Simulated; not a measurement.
The numbers below are computed, except where a source is named.
H I, configuration 1s1. Level of theory: non-relativistic Kohn-Sham, PBE, spin-polarised, spherical densities, point nucleus; open shells are filled with parallel spins first (a radial shooting solver on a logarithmic mesh with Libxc functionals).

Normalised radial functions P(r) = r R(r), r in bohr:

```
   r/bohr * 1s up (the largest magnitude, 0.727, reaches the edge; | marks zero)
  0.07391 |          *
  0.08604 |           *
   0.1002 |             *
   0.1166 |               *
   0.1357 |                 *
    0.158 |                    *
    0.184 |                      *
   0.2142 |                         *
   0.2493 |                             *
   0.2903 |                                *
   0.3379 |                                    *
   0.3934 |                                       *
    0.458 |                                           *
   0.5331 |                                              *
   0.6207 |                                                 *
   0.7225 |                                                    *
   0.8412 |                                                     *
   0.9792 |                                                      *
     1.14 |                                                     *
    1.338 |                                                   *
    1.557 |                                                *
    1.813 |                                           *
    2.111 |                                     *
    2.457 |                               *
    2.861 |                        *
     3.33 |                  *
    3.877 |             *
    4.513 |        *
    5.254 |    *
    6.117 |  *
```

1s up: eigenvalue -7.594 eV, 0 radial nodes, <r> = 1.54 bohr, 90 % of the charge inside 2.78 bohr.

Time and hardware: the run behind this took 0.04 s (wall time) on one thread of Arm Neoverse V2. The host was shared, so the time is rough.
